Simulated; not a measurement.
Neutral moscovium, configuration [Rn] 5f14 6d8 7s2 7p5 (a chosen configuration; the ground configuration is not known).

All-electron calculation, scalar-relativistic Kohn-Sham, HCTH/407, spin-polarised, spherical densities, finite nucleus; open shells are filled with parallel spins first (spin-orbit coupling, left out, can overturn this in heavy ions); Fermi nuclear charge, rms radius 6.1 fm (estimated from 0.836 A^(1/3) + 0.57 fm). Program: a radial shooting solver on a logarithmic mesh with Libxc functionals.

Energy parts (hartree):
| part | energy |
|---|---|
| total | -50446.2104 |
| kinetic | 68431.1196 |
| electron-nucleus | -135877.3700 |
| Hartree | 17740.1054 |
| exchange-correlation | -740.0654 |

Orbitals (lengths in bohr, moments of r in powers of bohr):
[
 {"orbital": "1s up", "occ.": "1", "eigenvalue (hartree)": "-7599.596", "<1/r>": "201.1"},
 {"orbital": "1s down", "occ.": "1", "eigenvalue (hartree)": "-7599.596", "<1/r>": "201.1"},
 {"orbital": "2s up", "occ.": "1", "eigenvalue (hartree)": "-1569.700", "<1/r>": "47.46"},
 {"orbital": "2s down", "occ.": "1", "eigenvalue (hartree)": "-1569.696", "<1/r>": "47.46"},
 {"orbital": "2p up", "occ.": "3", "eigenvalue (hartree)": "-1155.867", "<1/r>": "32.56"},
 {"orbital": "2p down", "occ.": "3", "eigenvalue (hartree)": "-1155.862", "<1/r>": "32.56"},
 {"orbital": "3s up", "occ.": "1", "eigenvalue (hartree)": "-424.1774", "<1/r>": "16.76"},
 {"orbital": "3s down", "occ.": "1", "eigenvalue (hartree)": "-424.1746", "<1/r>": "16.76"},
 {"orbital": "3p up", "occ.": "3", "eigenvalue (hartree)": "-314.1929", "<1/r>": "12.77"},
 {"orbital": "3p down", "occ.": "3", "eigenvalue (hartree)": "-314.1902", "<1/r>": "12.77"},
 {"orbital": "3d up", "occ.": "5", "eigenvalue (hartree)": "-251.1929", "<1/r>": "11.42"},
 {"orbital": "3d down", "occ.": "5", "eigenvalue (hartree)": "-251.1891", "<1/r>": "11.42"},
 {"orbital": "4s up", "occ.": "1", "eigenvalue (hartree)": "-123.3375", "<1/r>": "7.309"},
 {"orbital": "4s down", "occ.": "1", "eigenvalue (hartree)": "-123.3333", "<1/r>": "7.309"},
 {"orbital": "4p up", "occ.": "3", "eigenvalue (hartree)": "-87.77350", "<1/r>": "5.825"},
 {"orbital": "4p down", "occ.": "3", "eigenvalue (hartree)": "-87.76954", "<1/r>": "5.825"},
 {"orbital": "4d up", "occ.": "5", "eigenvalue (hartree)": "-63.83208", "<1/r>": "5.194"},
 {"orbital": "4d down", "occ.": "5", "eigenvalue (hartree)": "-63.82747", "<1/r>": "5.194"},
 {"orbital": "4f up", "occ.": "7", "eigenvalue (hartree)": "-42.10444", "<1/r>": "4.824"},
 {"orbital": "4f down", "occ.": "7", "eigenvalue (hartree)": "-42.10000", "<1/r>": "4.824"},
 {"orbital": "5s up", "occ.": "1", "eigenvalue (hartree)": "-33.32163", "<1/r>": "3.476"},
 {"orbital": "5s down", "occ.": "1", "eigenvalue (hartree)": "-33.31241", "<1/r>": "3.476"},
 {"orbital": "5p up", "occ.": "3", "eigenvalue (hartree)": "-21.37816", "<1/r>": "2.801"},
 {"orbital": "5p down", "occ.": "3", "eigenvalue (hartree)": "-21.37034", "<1/r>": "2.801"},
 {"orbital": "5d up", "occ.": "5", "eigenvalue (hartree)": "-12.55196", "<1/r>": "2.398"},
 {"orbital": "5d down", "occ.": "5", "eigenvalue (hartree)": "-12.54411", "<1/r>": "2.398"},
 {"orbital": "6s up", "occ.": "1", "eigenvalue (hartree)": "-6.88175", "<1/r>": "1.611"},
 {"orbital": "6s down", "occ.": "1", "eigenvalue (hartree)": "-6.85165", "<1/r>": "1.615"},
 {"orbital": "5f up", "occ.": "7", "eigenvalue (hartree)": "-4.53309", "<1/r>": "1.980"},
 {"orbital": "5f down", "occ.": "7", "eigenvalue (hartree)": "-4.51999", "<1/r>": "1.983"},
 {"orbital": "6p up", "occ.": "3", "eigenvalue (hartree)": "-3.52092", "<1/r>": "1.242"},
 {"orbital": "6p down", "occ.": "3", "eigenvalue (hartree)": "-3.46746", "<1/r>": "1.247"},
 {"orbital": "6d up", "occ.": "5", "eigenvalue (hartree)": "-1.09235", "<1/r>": "0.9182"},
 {"orbital": "6d down", "occ.": "3", "eigenvalue (hartree)": "-1.02727", "<1/r>": "0.9182"},
 {"orbital": "7s up", "occ.": "1", "eigenvalue (hartree)": "-0.86621", "<1/r>": "0.6645"},
 {"orbital": "7s down", "occ.": "1", "eigenvalue (hartree)": "-0.81196", "<1/r>": "0.6584"},
 {"orbital": "7p up", "occ.": "3", "eigenvalue (hartree)": "-0.24070", "<1/r>": "0.4381"},
 {"orbital": "7p down", "occ.": "2", "eigenvalue (hartree)": "-0.20756", "<1/r>": "0.4239"}
]

The highest occupied level is 7p down at -5.648 eV. The electron density at the nucleus is 5.379e+07 e/bohr^3 (large components only). Spin moment in Bohr magnetons: 3. The density falls to 0.001 e/bohr^3 at r = 4.92 bohr.

Run on one thread of a shared host, so times are rough (Arm Neoverse N1): 0.53 s of CPU time, 0.53 s wall, 16 iterations on 2440 mesh points.
